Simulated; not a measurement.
Family: M6O4(OH)4(formate)12 clusters. Gas-phase values, no solvent. Each species was relaxed from one start; no search for lower structures was made at this level. Multiplicities of some members were assumed. In the def2 sets, heavy atoms carry core potentials.

Method: the program with B3LYP-D3(BJ)/def2-SVP // PBE-D3(BJ)/def2-SVP. All candidates: neutral, multiplicity 1. B3LYP has the VWN-RPA correlation part, as in Gaussian.

The HOMO–LUMO gap is 6.00 eV, the LUMO is -1.81 eV and the HOMO comes out as -7.81 eV.

Q: Which member has these values?
(A) Zr6O4(OH)4(HCO2)12
(B) Zr5TiO4(OH)4(HCO2)12
(C) Hf6O4(OH)4(HCO2)12

A: A, Zr6O4(OH)4(HCO2)12. The others give Zr5TiO4(OH)4(HCO2)12: 4.88 eV, -2.89 eV, -7.77 eV; Hf6O4(OH)4(HCO2)12: 6.15 eV, -1.63 eV, -7.79 eV
